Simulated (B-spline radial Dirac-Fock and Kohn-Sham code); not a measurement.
## Binding energies of Be²⁺

System: beryllium as Be²⁺, 1s2, inside a Watson sphere of charge -2 and radius 2.7 Å (a model of the Madelung potential; inside it an electron's potential energy is raised by 10.7 eV); nuclear rms radius 2.519 fm (A = 9).

The run's input, task.json:

```json
{"items": [{
  "Z": 4,
  "q": 2,
  "cfg": [[1, 0, 2]],
  "A": 9,
  "rrms": 2.519,
  "watson": [-2, 2.7],
  "do": ["binding"]
}]}
```

Launch: `python xray_run.py task.json out`

Level of theory: relaxed Dirac-Fock hole states (ΔSCF) with Breit and QED corrections and a finite nucleus; a radial atomic solver. Correlation and solid-state effects are left out. Energies are counted from the vacuum level.

All terms are in eV, carry their sign (relaxation lowers the binding energy) and add up to the binding energy; ⟨r⟩ is the mean radius of the orbital in the initial state.

```csv
subshell,−ε (Koopmans),relaxation,Gaunt,retardation,self-energy,vacuum polarisation,binding energy,⟨r⟩ (bohr)
K,143.6,-1.52,-0.02,0.00,0.00,0.00,142.0,0.414
```

Values without a named source are computed, but for edge energies of neutral atoms, which are taken from tables.
